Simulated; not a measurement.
Reactions of C₅H₁₂O (`CCC(O)CC`).

Program: an electronic-structure code. Geometries: PBE0-D4/def2-TZVP. ΔE: electronic, gas phase. CCSD(T)/CBS is the MP2 limit (def2-TZVPP, def2-QZVPP) plus CCSD(T) − MP2 in def2-TZVPP, frozen cores. This one scheme is used for every species. Functionals use def2-TZVPP. Elements past krypton have def2 core potentials. For I outer-core shells are correlated without core-valence functions, which leaves a few kJ/mol of doubt a bond. One conformer a species, not always the lowest.

```tsv
reaction	PBE-D4 (eV)	B2PLYP (eV)	ωB97X-V (eV)	MP2/CBS(def2) (eV)	CCSD(T)/CBS(def2) (eV)
`CCC(O)CC` → `CCCOCC`	0.43	0.41	0.43	0.53	0.49
`CCC(O)CC` + `N[SiH2]CCl` → `CN[SiH2]CCl` + `CCC(C)O`	0.36	0.38	0.38	0.43	0.41
`CCC(O)CC` + `CNN` → `CN(C)N` + `CCC(C)O`	0.08	0.08	0.10	0.09	0.10
`CCC(O)CC` + `OC(Cl)I` → `COC(Cl)I` + `CCC(C)O`	0.51	0.46	0.46	0.51	0.48
```

Largest T1 diagnostic: 0.010, for `COC(Cl)I`.

Wall-clock times of runs on species here: PBE0-D4/def2-TZVP vibrational analysis (5 runs), 61 s to 2.7 min each. They ran on 2 to 4 threads of Arm Neoverse V1 or Intel Xeon 6975P-C (where recorded). Some shared hosts; development build.
